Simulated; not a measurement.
Coupled-cluster run, `[SiH3]OC1=N[SiH2]1`.

```yaml
crystal:
  periodic: [false, false, false]
  atoms:
    - {symbol: Si, position_ang: [-1.240912, -1.582389, -0.284032]}
    - {symbol: O, position_ang: [0.165618, -0.999471, 0.461596]}
    - {symbol: C, position_ang: [0.526447, 0.251233, 0.260022]}
    - {symbol: N, position_ang: [-0.022390, 1.170469, -0.440249]}
    - {symbol: Si, position_ang: [1.463041, 1.752647, 0.359602]}
    - {symbol: H, position_ang: [-2.419963, -0.819102, 0.182064]}
    - {symbol: H, position_ang: [-1.105693, -1.511386, -1.756001]}
    - {symbol: H, position_ang: [-1.303591, -2.986790, 0.175117]}
    - {symbol: H, position_ang: [1.346709, 2.685928, 1.500603]}
    - {symbol: H, position_ang: [2.673833, 1.987860, -0.455923]}
basis:
  gaussian: {orbitals: def2-TZVPP}
correlation: {method: ccsd_t}
```

```sh
$ dft run in.yaml --threads 4 --pin off --events-out ev --progress --plain --max-ram 10444MiB
```

The program prints (abridged):

```
Functional definition: HF
1461 factors; integrals over basis functions are off by at most 9.4e-4 eV
mean field evaluation 1: about -20350.2996 eV, gradient 4.1e1 eV
mean field evaluation 2: about -20350.6906 eV, gradient 4.2e1 eV
mean field evaluation 4: about -20354.9039 eV, gradient 4.7e0 eV
mean field evaluation 8: about -20355.0020 eV, gradient 5.1e-1 eV
mean field evaluation 16: about -20355.0041 eV, gradient 5.5e-6 eV
mean field -20355.00414026 eV, -748.0326050372 hartree, gradient 5.5e-6 eV, S^2 0.000000; 0 other end points of the search recorded, 0 dependent functions left out
13 core orbitals not correlated: weight in the atoms' cores, before any rotation towards them, 1.000 or more for the frozen orbitals, at most 0.000 for the correlated occupied ones
reference -20355.00414026 eV, -748.0326050372 hartree; 14, 14 occupied and 220, 220 virtual orbitals, 1461 factors
second order -22.40484019 eV of doubles, -0.00000000 eV of singles
cycle   1  -22.49843516 eV  change   -9.4e-2 eV  update   1.2e-1
cycle   2  -23.20482868 eV  change   -7.1e-1 eV  update   3.9e-2
cycle   3  -23.37236599 eV  change   -1.7e-1 eV  update   2.1e-2
cycle   4  -23.35233819 eV  change    2.0e-2 eV  update   5.4e-3
cycle   5  -23.35120364 eV  change    1.1e-3 eV  update   3.0e-3
cycle   6  -23.35265991 eV  change   -1.5e-3 eV  update   9.3e-4
cycle   7  -23.35208103 eV  change    5.8e-4 eV  update   4.4e-4
cycle   8  -23.35202087 eV  change    6.0e-5 eV  update   1.5e-4
cycle   9  -23.35209685 eV  change   -7.6e-5 eV  update   5.8e-5
cycle  10  -23.35208188 eV  change    1.5e-5 eV  update   2.3e-5
perturbative correction -1.05550659 eV, -0.0387891518 hartree
Total energy: -20379.41172874 eV, -748.9295673696 hartree
```

Hardware: 4 threads of an Arm Neoverse V1 on a shared host. Wall time 2.4 min, peak host memory 4.9 GiB.

Correlation energy per correlated electron: -0.872 eV. T1 diagnostic: 0.0153.
